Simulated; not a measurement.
`C=C[SiH](F)Br` + H–F → `C=C[SiH](F)F` + HBr  (ligand exchange at the Si–Br bond)

Computed with an electronic-structure code on PBE0-D4/def2-TZVP structures; ΔE is electronic, products minus reactants. CCSD(T)/CBS is the MP2 limit (def2-TZVPP, def2-QZVPP) plus CCSD(T) − MP2 in def2-TZVPP, frozen cores. This one scheme is used for every species. DFT in def2-TZVPP. HSE06 is defined as in plane-wave codes. For Br outer-core shells are correlated without core-valence functions, which leaves a few kJ/mol of doubt a bond. Scalar relativity is left out up to krypton. Each species was taken in one conformer, which may not be the lowest.

CCSD(T)/CBS gives -48.2 kJ/mol.

Question: Another level gave -54.4 kJ/mol. Which?
A. BLYP/def2-TZVPP
B. HSE06/def2-TZVPP
C. HF/def2-TZVPP
D. ωB97X-V/def2-TZVPP

Answer: D. ωB97X-V -54.4, HF/def2-TZVPP -68.5, HSE06 -46.2, BLYP -62.6 kJ/mol.

Largest T1 diagnostic among the species: 0.012.

Leaving LDA and LC-ωPBE aside and taking each functional with its dispersion term where it has one, the values, not all of them listed here, spread over 22.0 kJ/mol, from CAM-B3LYP-D4 to revPBE-D4. At CCSD(T), def2-SVP lies −11.3 kJ/mol from the extrapolated value and def2-TZVPP −6.6 kJ/mol.

CCSD(T)/CBS has its own doubt, a few kJ/mol and more with outer-core shells, so smaller differences from it don't rank the levels.

Wall times of runs on species here (2 to 9 atoms): revPBE-D4/def2-TZVPP single point (4 runs), 0.15 to 3.8 s each on 2 threads; PBE0-D4/def2-TZVP vibrational analysis (4 runs), 1.2 s to 3.5 min each on 2 threads, plus one NVIDIA H100 GPU for one of the runs. The processor was AMD EPYC 7R13 (where recorded). Some hosts and some GPUs were shared with other jobs. The program was a development build.
